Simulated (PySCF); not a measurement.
PySCF was given this input:
```python
from pyscf import gto, scf

mol = gto.Mole()
mol.atom = '''
    C     1.23502532    0.24455616    0.01838295
    C    -0.02845231   -0.48036327    0.20825019
    O    -1.17010918    0.18511102   -0.27092783
    H     1.25698436    1.18291950   -0.49910586
    H     2.15143949   -0.18706696    0.36554836
    H    -0.01490920   -1.44991849   -0.31657984
    H    -0.16026187   -0.72702926    1.28348887
    H    -1.11181731    1.11504965   -0.02572778
'''
mol.basis = '6-31g**'
mol.spin = 1
mol.verbose = 4
mol.build()

mf = scf.UHF(mol)
mf.kernel()
```

What does this run give for the HOMO energy, Mulliken (on the basis functions themselves) charges in atom order, <S^2>, total energy?


```
Item                                                                                                                                   Value
------------------------------------------------------------------  ------------------------------------------------------------------------
HOMO energy                                                                                                                         -9.67 eV
Mulliken (on the basis functions themselves) charges in atom order  C1 -0.29, C2 0.14, O3 -0.67, H4 0.13, H5 0.13, H6 0.13, H7 0.10, H8 0.34
<S^2>                                                                                                                                  0.762
total energy                                                                                                                    -153.4527 Eh
```

These values belong to the state on which the SCF converged, which isn't shown to be the lowest.
